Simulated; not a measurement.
Reactions of CH₆BNO₂, SMILES `NB(O)CO`.

Program: an electronic-structure code. Geometries: PBE0-D4/def2-TZVP. ΔE: electronic, gas phase. CCSD(T)/CBS adds triple-zeta CCSD(T) − MP2 to the extrapolated MP2 energy (def2 sets, frozen cores). This one scheme is used for every species. DFT in def2-TZVPP. For Se outer-core shells are correlated without core-valence functions, which leaves a few kJ/mol of doubt a bond. Scalar relativity is left out up to krypton. Each species was taken in one conformer, which may not be the lowest.

```json
{"reaction": "`NB(O)CO` + H₂Se → `NB(O)[SeH]` + CH₃OH", "MP2/CBS(def2) (kcal/mol)": "-13.5", "CCSD/CBS(def2) (kcal/mol)": "-11.7", "B2PLYP (kcal/mol)": "-11.8", "r2SCAN-D4 (kcal/mol)": "-11.6", "CCSD(T)/CBS(def2) (kcal/mol)": "-11.9"}
{"reaction": "`NB(O)CO` + CH₃NH₂ → `CNB(N)O` + CH₃OH", "MP2/CBS(def2) (kcal/mol)": "-21.0", "CCSD/CBS(def2) (kcal/mol)": "-20.5", "B2PLYP (kcal/mol)": "-20.7", "r2SCAN-D4 (kcal/mol)": "-20.2", "CCSD(T)/CBS(def2) (kcal/mol)": "-20.2"}
{"reaction": "`NB(O)CO` + H–F → `NB(O)F` + CH₃OH", "MP2/CBS(def2) (kcal/mol)": "-31.4", "CCSD/CBS(def2) (kcal/mol)": "-32.7", "B2PLYP (kcal/mol)": "-34.7", "r2SCAN-D4 (kcal/mol)": "-34.1", "CCSD(T)/CBS(def2) (kcal/mol)": "-31.8"}
{"reaction": "`NB(O)CO` + H₂ → `CB(N)O` + H₂O", "MP2/CBS(def2) (kcal/mol)": "-32.3", "CCSD/CBS(def2) (kcal/mol)": "-32.1", "B2PLYP (kcal/mol)": "-30.9", "r2SCAN-D4 (kcal/mol)": "-29.7", "CCSD(T)/CBS(def2) (kcal/mol)": "-31.4"}
{"reaction": "`NB(O)CO` + `C[SiH2]N` → `C[SiH2]NCO` + `NBO`", "MP2/CBS(def2) (kcal/mol)": "7.0", "CCSD/CBS(def2) (kcal/mol)": "7.3", "B2PLYP (kcal/mol)": "6.2", "r2SCAN-D4 (kcal/mol)": "6.7", "CCSD(T)/CBS(def2) (kcal/mol)": "7.0"}
{"reaction": "`NB(O)CO` + NH₃ → `NB(N)O` + CH₃OH", "MP2/CBS(def2) (kcal/mol)": "-19.2", "CCSD/CBS(def2) (kcal/mol)": "-19.2", "B2PLYP (kcal/mol)": "-19.6", "r2SCAN-D4 (kcal/mol)": "-18.7", "CCSD(T)/CBS(def2) (kcal/mol)": "-18.6"}
{"reaction": "`NB(O)CO` + `NCF` → `NB(O)NCF` + CH₃OH", "MP2/CBS(def2) (kcal/mol)": "-19.6", "CCSD/CBS(def2) (kcal/mol)": "-19.3", "B2PLYP (kcal/mol)": "-19.3", "r2SCAN-D4 (kcal/mol)": "-19.0", "CCSD(T)/CBS(def2) (kcal/mol)": "-19.1"}
{"reaction": "`NB(O)CO` + `OBO` → `OBOCO` + `NBO`", "MP2/CBS(def2) (kcal/mol)": "11.1", "CCSD/CBS(def2) (kcal/mol)": "10.5", "B2PLYP (kcal/mol)": "8.9", "r2SCAN-D4 (kcal/mol)": "9.6", "CCSD(T)/CBS(def2) (kcal/mol)": "10.5"}
```

Largest T1 diagnostic: 0.013, for `OBO`.

Wall times of runs on species here (2 to 14 atoms): PBE0-D4/def2-TZVPP single point (20 runs), 0.05 to 4.9 s each on 2 to 4 threads; r2SCAN-D4/def2-TZVPP single point (20 runs), 0.2 to 4.6 s each on 2 to 4 threads; PBE0-D4/def2-TZVP relaxation (20 runs), 0.15 to 47 s each on 2 to 4 threads; CCSD(T)/def2-TZVPP single point (20 runs), 0.1 s to 2.3 min each on 2 to 4 threads, plus one NVIDIA H100 GPU for one of the runs; PBE0-D4/def2-TZVP vibrational analysis (16 runs), 0.15 s to 2.7 min each on 2 to 4 threads. They ran on various AMD EPYC, Arm Neoverse and Intel Xeon processors (where recorded). Some hosts and some GPUs were shared, and the program was a development build.
